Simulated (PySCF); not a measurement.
These are TPSSh-D3(BJ)/def2-TZVP // B3LYP-D3(BJ)/def2-TZVP (PySCF) values and carry that method's errors. Isolated molecules, 0 K electronic values unless said otherwise. One relaxed conformer stands for a flexible species; it need not be the lowest. Excitations are Tamm–Dancoff values on a coarser integration grid. The basis has no diffuse functions, so Rydberg states are missing or too high.

Reference species (SMILES): `C(C=C)(=O)C` (C–C–C–O torsion 0°) (neutral, multiplicity 1).

```json
{
 "S1 excitation (TDA)": "3.59 eV",
 "brightest of the four lowest singlets (TDA)": "6.34 eV",
 "S1–T1 gap (TDA)": "0.49 eV",
 "T1 excitation (TDA)": "3.10 eV"
}
```

After one change: the S1 excitation (TDA) increases by 0.82 eV; the brightest of the four lowest singlets (TDA) increases by 0.83 eV; the S1–T1 gap (TDA) rises by 0.20 eV; the T1 excitation (TDA) rises by 0.62 eV.

Problem. What was changed between the two runs? The new species is one of these.
A. `BC(C)=O`
B. `CNC(C)=O` (C–N–C–O torsion 0°)
C. `CC(=O)C#N`
D. `CSC(C)=O` (C–S–C–O torsion 0°)

Solution. A, `BC(C)=O`
